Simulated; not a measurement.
Born–Oppenheimer molecular dynamics of CH8AlB2N (13 atoms, charge 0, multiplicity 1). It starts from a relaxed structure.

All numbers below come from an electronic-structure code, RKS PBE/STO-3G.

```json
{
 "ensemble": "NVE (velocity Verlet)",
 "time step": "0.5 fs",
 "steps asked": "163",
 "starting velocities drawn for": "700 K",
 "masses": "H 10 u",
 "seed": "8503"
}
```

First frame:

```xyz
13
Properties=species:S:1:pos:R:3
B -1.341 0.799 0.996
C -0.574 0.248 -0.184
Al 0.849 1.587 -0.226
B 0.365 -0.968 0.118
N 0.429 -2.059 -0.755
H -0.884 0.777 2.084
H -2.394 1.314 0.847
H -1.098 0.216 -1.156
H 1.582 2.034 1.014
H 1.189 2.099 -1.606
H 1.053 -1.012 1.076
H 0.993 -2.921 -0.571
H -0.149 -2.149 -1.623
```

How far do the bonds stretch over the last three quarters of this one trajectory? (Pairs bonded in most of those frames.)


```csv
bond,mean (Å),spread (Å),shortest,longest
B1–C2,1.517,0.032,1.45,1.56
B1–H6,1.187,0.069,1.08,1.30
B1–H7,1.193,0.033,1.12,1.24
C2–Al3,1.956,0.030,1.90,2.00
C2–B4,1.573,0.042,1.50,1.64
C2–H8,1.114,0.046,1.04,1.19
Al3–H9,1.515,0.040,1.45,1.57
Al3–H10,1.514,0.017,1.49,1.55
B4–N5,1.403,0.017,1.37,1.43
B4–H11,1.191,0.036,1.12,1.25
N5–H12,1.047,0.021,1.01,1.09
N5–H13,1.050,0.036,0.99,1.11
```

Mean temperature of the second half: 369 K. The conserved energy stayed within 0.16 meV per atom of its start (net change 0.074 meV per atom), so the integration is sound. The temperature averaged 0.53 of the 700 K drawn at the start: a run that starts near a minimum puts about half its kinetic energy into the potential. A run of 0.082 ps of so small a system gives no equilibrium averages. Limits of this set-up: minimal basis.

Time of the run: 15 min on 1 thread of Intel(R) Xeon(R) Processor @ 2.50GHz (Skylake/Cascade Lake), with other jobs on the host, peak memory 0.096 GiB.
